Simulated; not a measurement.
Reaction (ligand exchange at the Al–C bond): `N=[CH][AlH][CH2][SiH3]` + NH₃ → `[NH2][AlH][CH2][SiH3]` + `C=N`

Isolated molecules relaxed with PBE0-D4/def2-TZVP; ΔE leaves out vibrations. CCSD(T)/CBS is the MP2 limit (def2-TZVPP, def2-QZVPP) plus CCSD(T) − MP2 in def2-TZVPP, frozen cores. This one scheme is used for every species. Functionals use def2-TZVPP. B3LYP here is the variant with VWN-RPA as its local correlation; programs differ in this. Each species was taken in one conformer, which may not be the lowest.

`N=[CH][AlH][CH2][SiH3]`:

Cartesian coordinates in Å:
```
N -0.542 1.179 3.137
C 0.111 0.999 2.054
Al -0.250 -0.554 0.883
C 0.688 -0.891 -0.788
Si 0.002 0.069 -2.235
H -1.232 0.435 3.280
H 0.866 1.771 1.851
H -1.408 -1.492 1.436
H 1.743 -0.615 -0.678
H 0.641 -1.959 -1.030
H 0.106 1.532 -1.972
H -1.440 -0.250 -2.430
H 0.714 -0.224 -3.509
```

NH₃:

```xyz
4

N    -0.047   -0.123    0.249
H     0.817   -0.444   -0.171
H    -0.789   -0.318   -0.411
H     0.020    0.884    0.333
```

`[NH2][AlH][CH2][SiH3]`:

Z-matrix (Å, degrees):
```
C
Al 1 1.952
Si 1 1.861 2 113.9
H 1 1.097 2 108.5 3 -120.4
H 1 1.095 2 109.6 3 123.2
N 2 1.767 1 118.2 3 47.6
H 2 1.585 1 124.0 3 -132.1
H 3 1.490 1 113.2 2 179.1
H 3 1.490 1 110.2 2 -60.5
H 3 1.490 1 110.6 2 58.3
H 6 1.007 2 125.1 1 -1.6
H 6 1.007 2 124.7 1 179.6
```

`C=N`:

Cartesian coordinates in Å:
```
C 0.174 0.338 0.087
N -0.452 -0.712 0.396
H 0.475 0.612 -0.931
H 0.446 1.041 0.877
H -0.643 -1.279 -0.430
```

| level | ΔE (kcal/mol) | difference from CCSD(T)/CBS |
| --- | --- | --- |
| PBE-D4 | -24.0 | 1.7 |
| r2SCAN-D4 | -26.2 | -0.5 |
| PBE0-D4 | -24.8 | 0.9 |
| B3LYP-D4 | -26.1 | -0.4 |
| ωB97X-V | -25.8 | -0.1 |
| ωB97M-V | -25.8 | -0.1 |
| B2PLYP | -26.4 | -0.7 |
| PBE | -24.0 | 1.7 |
| r2SCAN | -26.2 | -0.5 |
| PBE0 | -24.9 | 0.8 |
| B3LYP | -26.1 | -0.4 |
| HF/def2-TZVPP | -27.9 | -2.2 |
| MP2/def2-TZVPP | -26.4 | -0.7 |
| SCS-MP2/def2-TZVPP | -26.6 | -0.9 |
| CCSD/def2-TZVPP | -26.3 | -0.6 |
| CCSD(T)/def2-TZVPP | -25.8 | -0.1 |
| HF/def2-QZVPP | -28.0 | -2.3 |
| MP2/def2-QZVPP | -26.4 | -0.7 |
| SCS-MP2/def2-QZVPP | -26.6 | -0.9 |
| HF/CBS(def2) | -28.0 | -2.3 |
| MP2/CBS(def2) | -26.3 | -0.6 |
| CCSD/CBS(def2) | -26.2 | -0.5 |
| CCSD(T)/CBS | -25.7 | 0 |

Largest T1 diagnostic among the species: 0.012.

From PBE to PBE0 (25 % exact exchange), in def2-TZVPP and without D4, ΔE moves by −0.8 kcal/mol. In def2-TZVPP, CCSD(T) changes the Hartree–Fock value by +2.1 kcal/mol (the triples alone add +0.5 kcal/mol) and MP2 changes it by +1.5 kcal/mol.

CCSD(T)/CBS has its own doubt, a few kJ/mol and more with outer-core shells, so smaller differences from it don't rank the levels.

Wall times of runs on species here (4 to 13 atoms): PBE-D4/def2-TZVPP single point (4 runs), 1.1 to 3.6 s each; B3LYP-D4/def2-TZVPP single point (4 runs), 0.83 to 7 s each; B97M-V/def2-TZVPP single point (3 runs), 1.2 to 6 s each; PBE0-D4/def2-TZVP vibrational analysis (3 runs), 7.5 s to 2.4 min each; PBE0-D4/def2-TZVP relaxation (4 runs), 2.4 s to 1.9 min each; CCSD(T)/def2-TZVPP single point (4 runs), 1.6 s to 2.1 min each. They ran on 2 to 4 threads of various AMD EPYC and Intel Xeon processors (where recorded). Some hosts were shared, and the program was a development build.
